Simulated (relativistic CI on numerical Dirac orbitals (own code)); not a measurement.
## Sensitivity of the levels of Lv³³⁺ to α and to the nuclear radius

Method of calculation: Dirac-Coulomb-Breit CI, KLI orbitals optimised for each configuration, derivatives by finite differences, unscaled Slater integrals, QED left out (own radial code, finite nucleus).

Configuration list (outside the closed core [Xe] 4f14 5d10): 5f3 6s2, 5f5, 5f4 6s, 5f 6s2 6p2, 5f2 6s2 6p, 5f 6s2 6d2, 5f2 6s2 6d, 5f 6s2 6p 6d. Levels of other configurations are missing.

With x = (α/α₀)² − 1 an excitation energy changes as ω = ω₀ + qx; K = 2q/ω₀ is the relative enhancement. Terms are leading LS components, so labels can repeat. The field-shift factor is F = δν/δ⟨r²⟩ for the transition from the lowest level.

Lowest level 5f5 4G°_5/2.

| Level | ω₀ (cm⁻¹) | q (cm⁻¹) | K | F (GHz/fm²) |
| --- | --- | --- | --- | --- |
| 5f5 6H°_7/2 | 66774.4 | 75110 | 2.25 | 41.3 |
| 5f5 6H°_5/2 | 72932.9 | 73660 | 2.02 | 39 |
| 5f5 4F°_3/2 | 76634.4 | 73470 | 1.92 | 41.2 |
| 5f5 6F°_1/2 | 84686.7 | 77160 | 1.82 | 40.5 |
| 5f5 2L°_15/2 | 91700.1 | 70390 | 1.54 | 45.6 |
| 5f5 6H°_9/2 | 91985.2 | 79710 | 1.73 | 52.6 |
| 5f4 6s 6I_7/2 | 93143.5 | -2.14e+06 | -46 | 18400 |
| 5f5 4I°_11/2 | 99055.1 | 75430 | 1.52 | 56.3 |
| 5f5 4L°_13/2 | 102619.0 | 74840 | 1.46 | 58 |
| 5f5 6F°_7/2 | 106119.6 | 84790 | 1.6 | 66.3 |
| 5f4 6s 6I_9/2 | 108517.0 | -2.13e+06 | -39.3 | 18300 |
| 5f5 4G°_9/2 | 118142.7 | 83180 | 1.41 | 65.9 |
| 5f4 6s 4F_3/2 | 123943.5 | -2.142e+06 | -34.6 | 18400 |
| 5f5 4P°_5/2 | 126479.8 | 79040 | 1.25 | 70.6 |
| 5f4 6s 4F_5/2 | 129288.0 | -2.136e+06 | -33 | 18300 |
| 5f5 4G°_11/2 | 132008.7 | 82280 | 1.25 | 78.8 |
| 5f5 4P°_3/2 | 137631.2 | 72870 | 1.06 | 74.5 |
| 5f5 6H°_9/2 | 151632.3 | 129600 | 1.71 | 144 |
| 5f5 6F°_5/2 | 154263.0 | 138700 | 1.8 | 139 |
| 5f5 4F°_3/2 | 159878.5 | 140300 | 1.76 | 134 |
| 5f5 4M°_15/2 | 160619.4 | 146100 | 1.82 | 95.2 |
| 5f5 6H°_11/2 | 161003.4 | 147800 | 1.84 | 91.7 |
| 5f5 2P°_1/2 | 163125.3 | 140300 | 1.72 | 94.3 |

At this charge transitions that keep the count of f electrons are usually good to a few per cent. Terms inside the open d or f shell come out 10 to 20 % too wide with unscaled integrals. Levels that differ in their count of f electrons can be misplaced by several ten thousand cm⁻¹, since the correlation energy of f electrons is missing or only estimated; rates across such gaps can be off by orders of magnitude.
